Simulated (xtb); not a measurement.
BF, charge -2, singlet, geometry from GFN2-xTB of the parent state; GFN1-xTB in xtb.

Here is a job for xtb.
```
$ xtb mol.xyz --gfn 1 --chrg -2 --uhf 0 --json

# file mol.xyz
2

B     -0.00000000    -0.00000000    -1.05967647
F      0.00000000     0.00000000     0.58870915
```

It wrote (shortened):

```
   ID    Z sym.   atoms
    1    5 B      1
    2    9 F      2

           -------------------------------------------------
          |                Calculation Setup                |
           -------------------------------------------------

           -------------------------------------------------
          |                 G F N 1 - x T B                 |
           -------------------------------------------------

          ...................................................
          :                      SETUP                      :
          :.................................................:
          :  # basis functions                   8          :
          :  # atomic orbitals                   8          :
          :  # shells                            4          :
          :  # electrons                        12          :
          :  # halogen bonds                     0          :
          :  max. iterations                   250          :
          :  Hamiltonian                  GFN1-xTB          :
          :  restarted?                      false          :
          :  GBSA solvation                  false          :
          :  PC potential                    false          :
          :  electronic temp.          300.0000000     K    :
          :  accuracy                    1.0000000          :
          :  -> integral cutoff          0.2500000E+02      :
          :  -> integral neglect         0.1000000E-07      :
          :  -> SCF convergence          0.1000000E-05 Eh   :
          :  -> wf. convergence          0.2000000E-04 e    :
          :  Broyden damping             0.4000000          :
          :  net charge                         -2          :
          :  unpaired electrons                  0          :
          ...................................................

 iter      E             dE          RMSdq      gap      omega  full diag
   1     -6.6000926 -0.660009E+01  0.225E+01    0.00       0.0  T
   2     -6.5976164  0.247618E-02  0.140E+01    0.00       1.0  T
   3     -6.5986784 -0.106199E-02  0.961E+00    0.00       1.0  T
   4     -6.6058558 -0.717739E-02  0.643E+00    0.00       1.0  T
   5     -6.6108643 -0.500849E-02  0.263E+00    0.00       1.0  T
   6     -6.6118289 -0.964608E-03  0.161E-01    0.00       1.0  T
   7     -6.6118320 -0.312380E-05  0.731E-02    0.00       1.0  T
   8     -6.6118323 -0.300202E-06  0.522E-02    0.00       1.4  T
[...]
         :: total energy              -6.610849570392 Eh    ::
[...]
         :: add. restraining           0.000000000000 Eh    ::
         :: total charge              -2.000000000000 e     ::
         :::::::::::::::::::::::::::::::::::::::::::::::::::::

           -------------------------------------------------
          |                Property Printout                |
           -------------------------------------------------

    * Orbital Energies and Occupations

         #    Occupation            Energy/Eh            Energy/eV
      -------------------------------------------------------------
         1        2.0000           -0.7422532             -20.1977
         2        2.0000           -0.5790241             -15.7560
         3        2.0000           -0.4587014             -12.4819
         4        2.0000           -0.4478102             -12.1855
         5        2.0000           -0.4478102             -12.1855
         6        1.0000           -0.3592308              -9.7752 (HOMO)
         7        1.0000           -0.3592308              -9.7752 (LUMO)
         8                         -0.1672114              -4.5501
      -------------------------------------------------------------
                  HL-Gap            0.0000000 Eh            0.0000 eV
             Fermi-level           -0.3592308 Eh           -9.7752 eV

  Mulliken/CM5 charges         n(s)   n(p)   n(d)
     1B    -2.56576 -2.58971   1.909  3.657  0.000
     2F     0.56576  0.58971   1.865  4.569  0.000

Wiberg/Mayer (AO) data.
largest (>0.10) Wiberg bond orders for each atom

 ---------------------------------------------------------------------------
     #   Z sym  total        # sym  WBO       # sym  WBO       # sym  WBO
 ---------------------------------------------------------------------------
     1   5 B    1.435 --     2 F    1.435
     2   9 F    1.435 --     1 B    1.435
 ---------------------------------------------------------------------------

Topologies differ in total number of bonds
Writing topology from bond orders to xtbtopo.mol

 dipole moment from electron density (au)
     X       Y       Z
   0.0000   0.0000   5.9294  total (Debye):   15.071

           -------------------------------------------------
          | TOTAL ENERGY               -6.610849570392 Eh   |
          | GRADIENT NORM               0.244703483376 Eh/α |
          | HOMO-LUMO GAP               0.000000000000 eV   |
           -------------------------------------------------

normal termination of xtb
```
